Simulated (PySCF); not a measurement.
Here is a job for PySCF.
```python
from pyscf import gto, scf, mcscf, mp
import numpy

mol = gto.Mole()
mol.atom = '''
    C    -2.366550   -1.797670    0.963271
    C    -1.654570   -0.489583    1.283607
    Si    0.020691   -0.350205    0.425121
    N     1.071104   -1.612891    0.893799
    Br    0.858885    1.696291    0.811369
    Br   -0.153517   -0.552264   -1.779555
    H    -1.766550   -2.650277    1.274068
    H    -2.553149   -1.885024   -0.105385
    H    -3.323625   -1.846428    1.478686
    H    -1.513185   -0.403752    2.362409
    H    -2.288043    0.349899    0.988781
    H     1.225212   -1.827928    1.863511
    H     1.870764   -1.860820    0.334897
'''
mol.basis = 'sto-3g'
mol.charge = 0
mol.spin = 0
mol.verbose = 4
mol.build()

mf = scf.RHF(mol)
mf.kernel()
mc = mcscf.CASSCF(mf, 4, 2)
mc.fix_spin_(ss=0.0)
noons, natorbs = mcscf.addons.make_natural_orbitals(mp.MP2(mf).run())
mc.kernel(natorbs)
occ = numpy.linalg.eigvalsh(mc.fcisolver.make_rdm1(mc.ci, mc.ncas, mc.nelecas))[::-1]
ss = mc.fcisolver.spin_square(mc.ci, mc.ncas, mc.nelecas)[0]
print('natural occupations', occ.round(4), ' <S^2>', round(ss, 4))
```

Problem. Estimate the SCF-reference HOMO energy that PySCF with CASSCF(2,4)/STO-3G returns for this input.

Solution. -8.27 eV

Problem. Give the SCF-reference dipole moment at the level CASSCF(2,4)/STO-3G.

Solution. 2.93 D

Problem. What is the computed SCF-reference Mulliken (on the basis functions themselves) charges in atom order (CASSCF(2,4)/STO-3G)?

Solution. C1 -0.18, C2 -0.28, Si3 0.92, N4 -0.62, Br5 -0.27, Br6 -0.24, H7 0.06, H8 0.06, H9 0.06, H10 0.06, H11 0.07, H12 0.17, H13 0.18
